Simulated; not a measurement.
Input:
A basis named .json is the Basis Set Exchange file of that set.

Input:
```yaml
crystal:
  periodic: [false, false, false]
  atoms:
    - {symbol: Cu, position_ang: [-0.00000000, -0.00000000, -0.44364752]}
    - {symbol: F, position_ang: [0.00000000, 0.00000000, 1.42953089]}
basis:
  gaussian:
    orbitals: def2-QZVPP.json
    fitting: {mean_field: def2-universal-jkfit, correlation: def2-QZVPP-RIFIT.json}
total_charge: -1
magnetization: {spin_polarized: true, initial_magnetization: 1}
correlation: {method: mp2, electrons: outside_noble_gas}
```

Which total energy does the run end on?

-1739.22977 Eh (RI-MP2/def2-QZVPP). The basis has 157 functions.

The spin state was set by rule; other spins were not relaxed.
